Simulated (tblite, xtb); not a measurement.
GeI3, charge +1, singlet, at a GFN2-xTB geometry (a state made from the parent by changing its charge). Base run: GFN1-xTB (xtb).

Here is a job for xtb.
```
$ xtb mol.xyz --gfn 1 --chrg 1 --json

# file mol.xyz
4

I      2.30364663    -0.96409997     0.05148080
Ge     0.00000000     0.00000000     0.00000000
I     -1.98717143    -1.51324802    -0.01252948
I     -0.31647520     2.47734799    -0.03895132
```

Programs used: tblite, xtb; a row that names a program was run with it.

Variants of this job, named by their change:

```tsv
change	ΔE vs base (kcal/mol)	HOMO-LUMO gap (eV)	G_solv (kcal/mol)	SCF cycles
base	0.000	3.74	-	10
etemp = 5000	___	3.75	-	10
file = coord	0.000	3.74	-	10
acc = 0.1	0.000	3.74	-	11
program = tblite; method = gfn1	0.006	-	-	-
etemp = 10000	-23.21	3.80	-	10
alpb = benzene	-36.74	3.74	-36.97	10
gbsa = chcl3	___	3.74	___	10
program = tblite; method = gfn1; option = (--alpb, water)	-27.90	-	-	-
alpb = dmso	___	3.75	___	10
acc = 1000	0.000	3.74	-	7
```

Complete the blanks.


- etemp = 5000, ΔE vs base (kcal/mol): -1.04
- gbsa = chcl3, ΔE vs base (kcal/mol): -52.24
- gbsa = chcl3, G_solv (kcal/mol): -52.61
- alpb = dmso, ΔE vs base (kcal/mol): -35.79
- alpb = dmso, G_solv (kcal/mol): -36.84

ALPB and GBSA are two models with their own fitted parameters for each solvent, which aren't always the measured dielectric constant.
